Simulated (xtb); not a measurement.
xtb input (GFN1-xTB):

```bash
xtb mol.xyz --gfn 1 --sp --chrg -1 --uhf 1
```
mol.xyz:
```
3

Hg    -0.00939283     0.25671129     0.06036335
Cl     1.77579843    -0.14127887    -1.83710570
Cl    -1.73159686    -1.06677427     1.55304286
```

Output:

```
-----------------------------------------------------------
     |                   =====================                   |
     |                           x T B                           |
     |                   =====================                   |
     |                         S. Grimme                         |
     |          Mulliken Center for Theoretical Chemistry        |
     |                    University of Bonn                     |
      -----------------------------------------------------------

   xtb is free software: you can redistribute it and/or modify it under
   the terms of the GNU Lesser General Public License as published by
   the Free Software Foundation, either version 3 of the License, or
   (at your option) any later version.

   xtb is distributed in the hope that it will be useful,
   but WITHOUT ANY WARRANTY; without even the implied warranty of
   MERCHANTABILITY or FITNESS FOR A PARTICULAR PURPOSE.  See the
   GNU Lesser General Public License for more details.

   Cite this work as:
   * C. Bannwarth, E. Caldeweyher, S. Ehlert, A. Hansen, P. Pracht,
     J. Seibert, S. Spicher, S. Grimme, WIREs Comput. Mol. Sci., 2020, 11,
     e01493. DOI: 10.1002/wcms.1493

   for GFN2-xTB:
   * C. Bannwarth, S. Ehlert and S. Grimme., J. Chem. Theory Comput., 2019,
     15, 1652-1671. DOI: 10.1021/acs.jctc.8b01176
   for GFN1-xTB:
   * S. Grimme, C. Bannwarth, P. Shushkov, J. Chem. Theory Comput., 2017,
     13, 1989-2009. DOI: 10.1021/acs.jctc.7b00118
   for GFN0-xTB:
   * P. Pracht, E. Caldeweyher, S. Ehlert, S. Grimme, ChemRxiv, 2019, preprint.
     DOI: 10.26434/chemrxiv.8326202.v1
   for GFN-FF:
   * S. Spicher and S. Grimme, Angew. Chem. Int. Ed., 2020, 59, 15665-15673.
     DOI: 10.1002/anie.202004239

   for ALPB and GBSA implicit solvation:
   * S. Ehlert, M. Stahn, S. Spicher, S. Grimme, J. Chem. Theory Comput.,
     2021, 17, 4250-4261. DOI: 10.1021/acs.jctc.1c00471

   for ddCOSMO and CPCM-X implicit solvation:
   * M. Stahn, S. Ehlert, S. Grimme, J. Phys. Chem. A,
     2023, XX, XXXX-XXXX. DOI: 10.1021/acs.jpca.3c04382

   for DFT-D4:
   * E. Caldeweyher, C. Bannwarth and S. Grimme, J. Chem. Phys., 2017,
     147, 034112. DOI: 10.1063/1.4993215
   * E. Caldeweyher, S. Ehlert, A. Hansen, H. Neugebauer, S. Spicher,
     C. Bannwarth and S. Grimme, J. Chem. Phys., 2019, 150, 154122.
     DOI: 10.1063/1.5090222
   * E. Caldeweyher, J.-M. Mewes, S. Ehlert and S. Grimme, Phys. Chem. Chem. Phys.
     2020, 22, 8499-8512. DOI: 10.1039/D0CP00502A

   for sTDA-xTB:
   * S. Grimme and C. Bannwarth, J. Chem. Phys., 2016, 145, 054103.
     DOI: 10.1063/1.4959605

   in the mass-spec context:
   * V. Asgeirsson, C. Bauer and S. Grimme, Chem. Sci., 2017, 8, 4879.
     DOI: 10.1039/c7sc00601b
   * J. Koopman and S. Grimme, ACS Omega 2019, 4, 12, 15120-15133.
     DOI: 10.1021/acsomega.9b02011

   for metadynamics refer to:
   * S. Grimme, J. Chem. Theory Comput., 2019, 155, 2847-2862
     DOI: 10.1021/acs.jctc.9b00143

   for SPH calculations refer to:
   * S. Spicher and S. Grimme, J. Chem. Theory Comput., 2021, 17, 1701-1714
     DOI: 10.1021/acs.jctc.0c01306

   for ONIOM refer to:
   * C. Plett, A. Katbashev, S. Ehlert, S. Grimme, M. Bursch,
     Phys. Chem. Chem. Phys., 2023, 25, 17860-17868. DOI: 10.1039/D3CP02178E

   for DIPRO refer to:
   * J. Kohn, N. Gildemeister, S. Grimme, D. Fazzi, A. Hansen,
     J. Chem. Phys., 2023, just accepted.

   for PTB refer to:
   * S. Grimme, M. Mueller, A. Hansen, J. Chem. Phys., 2023, 158, 124111.
     DOI: 10.1063/5.0137838

   with help from (in alphabetical order)
   P. Atkinson, C. Bannwarth, F. Bohle, G. Brandenburg, E. Caldeweyher
   M. Checinski, S. Dohm, S. Ehlert, S. Ehrlich, I. Gerasimov, C. Hölzer
   A. Katbashev, J. Kohn, J. Koopman, C. Lavigne, S. Lehtola, F. März, M. Müller,
   F. Musil, H. Neugebauer, J. Pisarek, C. Plett, P. Pracht, F. Pultar,
   J. Seibert, P. Shushkov, S. Spicher, M. Stahn, M. Steiner, T. Strunk,
   J. Stückrath, T. Rose, and J. Unsleber

   ID    Z sym.   atoms
    1   80 Hg     1
    2   17 Cl     2, 3

           -------------------------------------------------
          |                Calculation Setup                |
           -------------------------------------------------

           -------------------------------------------------
          |                 G F N 1 - x T B                 |
           -------------------------------------------------

        Reference                      10.1021/acs.jctc.7b00118
      * Hamiltonian:
        H0-scaling (s, p, d)           1.850000    2.250000    2.000000
        zeta-weighting                 0.000000
      * Dispersion:
        s8                             2.400000
        a1                             0.630000
        a2                             5.000000
        s9                             0.000000
      * Repulsion:
        kExp                           1.500000
        rExp                           1.000000
      * Coulomb:
        alpha                          2.000000
        third order                    atomic
        anisotropic                    false
      * Halogen bond correction:
        rad-scale                      1.300000
        damping                        0.440000

          ...................................................
          :                      SETUP                      :
          :.................................................:
          :  # basis functions                  24          :
          :  # atomic orbitals                  22          :
          :  # shells                            8          :
          :  # electrons                        17          :
          :  # halogen bonds                     0          :
          :  max. iterations                   250          :
          :  Hamiltonian                  GFN1-xTB          :
          :  restarted?                      false          :
          :  GBSA solvation                  false          :
          :  PC potential                    false          :
          :  electronic temp.          300.0000000     K    :
          :  accuracy                    1.0000000          :
          :  -> integral cutoff          0.2500000E+02      :
          :  -> integral neglect         0.1000000E-07      :
          :  -> SCF convergence          0.1000000E-05 Eh   :
          :  -> wf. convergence          0.2000000E-04 e    :
          :  Broyden damping             0.4000000          :
          :  net charge                         -1          :
          :  unpaired electrons                  1          :
          ...................................................

 iter      E             dE          RMSdq      gap      omega  full diag
   1     -9.6767718 -0.967677E+01  0.514E+00    4.99       0.0  T
   2     -9.6788044 -0.203256E-02  0.278E+00    5.09       1.0  T
   3     -9.6792365 -0.432072E-03  0.288E-01    5.18       1.0  T
   4     -9.6792573 -0.207945E-04  0.146E-02    5.19       3.9  T
   5     -9.6792574 -0.131900E-06  0.238E-03    5.19      24.3  T
   6     -9.6792574 -0.269061E-09  0.647E-05    5.19     892.2  T
   7     -9.6792574 -0.157918E-11  0.446E-06    5.19   12932.2  T

   *** convergence criteria satisfied after 7 iterations ***

         #    Occupation            Energy/Eh            Energy/eV
      -------------------------------------------------------------
         1        2.0000           -0.7097191             -19.3124
       ...           ...                  ...                  ...
         3        2.0000           -0.3932216             -10.7001
         4        2.0000           -0.3286438              -8.9429
         5        2.0000           -0.3205886              -8.7237
         6        2.0000           -0.3201758              -8.7124
         7        2.0000           -0.3169638              -8.6250
         8        2.0000           -0.3169342              -8.6242
         9        1.0000           -0.2035485              -5.5388 (HOMO)
        10                         -0.0128572              -0.3499 (LUMO)
        11                          0.0272925               0.7427
        12                          0.1460885               3.9753
        13                          0.1550358               4.2187
        14                          0.1550364               4.2188
       ...                                ...                  ...
        22                          0.2896044               7.8805
      -------------------------------------------------------------
                  HL-Gap            0.1906912 Eh            5.1890 eV
             Fermi-level           -0.1842221 Eh           -5.0129 eV

 SCC (total)                   0 d,  0 h,  0 min,  0.007 sec
 SCC setup                      ...        0 min,  0.000 sec (  2.576%)
 Dispersion                     ...        0 min,  0.000 sec (  0.970%)
 classical contributions        ...        0 min,  0.000 sec (  0.445%)
 integral evaluation            ...        0 min,  0.002 sec ( 27.885%)
 iterations                     ...        0 min,  0.002 sec ( 32.717%)
 molecular gradient             ...        0 min,  0.002 sec ( 30.970%)
 printout                       ...        0 min,  0.000 sec (  4.085%)

         :::::::::::::::::::::::::::::::::::::::::::::::::::::
         ::                     SUMMARY                     ::
         :::::::::::::::::::::::::::::::::::::::::::::::::::::
         :: total energy              -9.679874451418 Eh    ::
         :: gradient norm              0.023175602714 Eh/a0 ::
         :: HOMO-LUMO gap              5.188972427626 eV    ::
         ::.................................................::
         :: SCC energy                -9.679257405413 Eh    ::
         :: -> electrostatic           0.085014034569 Eh    ::
         :: repulsion energy           0.000330497798 Eh    ::
         :: dispersion energy         -0.000947543804 Eh    ::
         :: halogen bond corr.         0.000000000000 Eh    ::
         :: add. restraining           0.000000000000 Eh    ::
         :: total charge              -1.000000000000 e     ::
         :::::::::::::::::::::::::::::::::::::::::::::::::::::

           -------------------------------------------------
          |                Property Printout                |
           -------------------------------------------------

    * Orbital Energies and Occupations

         #    Occupation            Energy/Eh            Energy/eV
      -------------------------------------------------------------
         1        2.0000           -0.7097191             -19.3124
         2        2.0000           -0.7082241             -19.2718
         3        2.0000           -0.3932216             -10.7001
         4        2.0000           -0.3286438              -8.9429
         5        2.0000           -0.3205886              -8.7237
         6        2.0000           -0.3201758              -8.7124
         7        2.0000           -0.3169638              -8.6250
         8        2.0000           -0.3169342              -8.6242
         9        1.0000           -0.2035485              -5.5388 (HOMO)
        10                         -0.0128572              -0.3499 (LUMO)
        11                          0.0272925               0.7427
        12                          0.1460885               3.9753
        13                          0.1550358               4.2187
        14                          0.1550364               4.2188
        15                          0.1550399               4.2189
        16                          0.1550409               4.2189
        17                          0.1550550               4.2193
        18                          0.1551047               4.2206
        19                          0.1629201               4.4333
Note: The following floating-point exceptions are signalling: IEEE_DENORMAL
normal termination of xtb
        20                          0.1651857               4.4949
       ...                                ...                  ...
        22                          0.2896044               7.8805
      -------------------------------------------------------------
                  HL-Gap            0.1906912 Eh            5.1890 eV
             Fermi-level           -0.1842221 Eh           -5.0129 eV

  Mulliken/CM5 charges         n(s)   n(p)   n(d)
     1Hg    0.10711  0.14780   1.486  0.407  0.000
     2Cl   -0.55356 -0.57390   1.957  5.594  0.003
     3Cl   -0.55356 -0.57390   1.957  5.594  0.003

Wiberg/Mayer (AO) data.
largest (>0.10) Wiberg bond orders for each atom

 ---------------------------------------------------------------------------
     #   Z sym  total        # sym  WBO       # sym  WBO       # sym  WBO
 ---------------------------------------------------------------------------
     1  80 Hg   1.200 --     2 Cl   0.600     3 Cl   0.600
     2  17 Cl   0.702 --     1 Hg   0.600     3 Cl   0.102
     3  17 Cl   0.702 --     1 Hg   0.600     2 Cl   0.102
 ---------------------------------------------------------------------------

Topologies differ in total number of bonds
Writing topology from bond orders to xtbtopo.mol

 dipole moment from electron density (au)
     X       Y       Z
  -0.0378   1.0331   0.2429  total (Debye):    2.699

           -------------------------------------------------
          | TOTAL ENERGY               -9.679874451418 Eh   |
          | GRADIENT NORM               0.023175602714 Eh/α |
          | HOMO-LUMO GAP               5.188972427626 eV   |
           -------------------------------------------------

------------------------------------------------------------------------
------------------------------------------------------------------------
 total:
 SCF:
```
